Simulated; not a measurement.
The same ligand exchange along the group F, Cl, Br.

Gas-phase electronic energies from the program, PBE0-D4/def2-TZVP geometries. CCSD(T)/CBS adds triple-zeta CCSD(T) − MP2 to the extrapolated MP2 energy (def2 sets, frozen cores). This one scheme is used for every species. DFT in def2-TZVPP. For Br outer-core shells are correlated without core-valence functions, which leaves a few kJ/mol of doubt a bond. Scalar relativity is left out up to krypton. One conformer a species, not always the lowest.

| reaction | CCSD(T)/CBS(def2) (kcal/mol) |
| --- | --- |
| `O[SiH](F)S` + CH₃OH → `CO[SiH](O)F` + H₂S | -13.5 |
| `O[SiH](S)Cl` + CH₃OH → `CO[SiH](O)Cl` + H₂S | -13.1 |
| `O[SiH](S)Br` + CH₃OH → `CO[SiH](O)Br` + H₂S | ? |

Fill in the missing values. (An estimate is asked.)

The calculation gave: `O[SiH](S)Br` + CH₃OH → `CO[SiH](O)Br` + H₂S: -13.0 kcal/mol.

Largest T1 diagnostic: 0.012, for `O[SiH](F)S`.

Wall times of runs on species here: PBE0-D4/def2-TZVP vibrational analysis (6 runs), 2.9 s to 1.8 min each. They ran on 2 to 4 threads of Arm Neoverse V1 or Arm Neoverse V2 (where recorded). Some shared hosts; development build.
